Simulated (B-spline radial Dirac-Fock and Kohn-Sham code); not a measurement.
# How the levels of astatine move as electrons are removed

Calculated with a radial B-spline solver, using multi-electron Dirac-Fock with separately optimised hole states, Breit and Lamb-shift corrections added in first order. Each ion is free and in its tabulated ground configuration. The model has no electron correlation.

Reference: At³⁹⁺, [Kr] 4d10, with 1s 97391.9 eV, 3s 5980.8 eV, 3p1/2 5664.3 eV, 3p3/2 5070.2 eV, 4s 2532.3 eV, Kα1 (K-L3) 81505.4 eV, Kβ1 (K-M3) 92321.8 eV, Lℓ (L3-M1) 9905.8 eV. Shifts from it, in eV (a dash: the subshell is empty, belongs to an open shell averaged over j, or its hole state is left out as unreliable):

| ion | configuration | 1s | 3s | 3p1/2 | 3p3/2 | 4s | Kα1 | Kβ1 | Lℓ |
| --- | --- | --- | --- | --- | --- | --- | --- | --- | --- |
| At⁴⁰⁺ | [Kr] 4d9 | +86.5 | +77.6 | +78.2 | +77.0 | +62.8 | +1.14 | +9.49 | +7.79 |
| At⁴¹⁺ | [Kr] 4d8 | +174.2 | +156.0 | +157.3 | +154.9 | +126.1 | +2.34 | +19.32 | +15.84 |
| At⁴²⁺ | [Kr] 4d7 | ? | ? | ? | ? | ? | ? | ? | ? |
| At⁴³⁺ | [Kr] 4d6 | +353.3 | +315.6 | +318.2 | +313.3 | +254.5 | +4.95 | +40.02 | +32.74 |
| At⁴⁴⁺ | [Kr] 4d5 | +444.6 | +396.7 | +400.0 | +393.7 | +319.6 | +6.35 | +50.90 | +41.59 |
| At⁴⁵⁺ | [Kr] 4d4 | +537.2 | +478.6 | +482.7 | +475.1 | +385.1 | +7.82 | +62.12 | +50.71 |

Q: Give the missing shifts for At⁴²⁺.

A: 1s +263.1, 3s +235.4, 3p1/2 +237.3, 3p3/2 +233.6, 4s +190.1, Kα1 +3.61, Kβ1 +29.50, Lℓ +24.16 (eV).

Over this range K (1s) moves by +537.2 eV and Kα1 by +7.8 eV: a line is a difference of two levels that shift in the same direction.
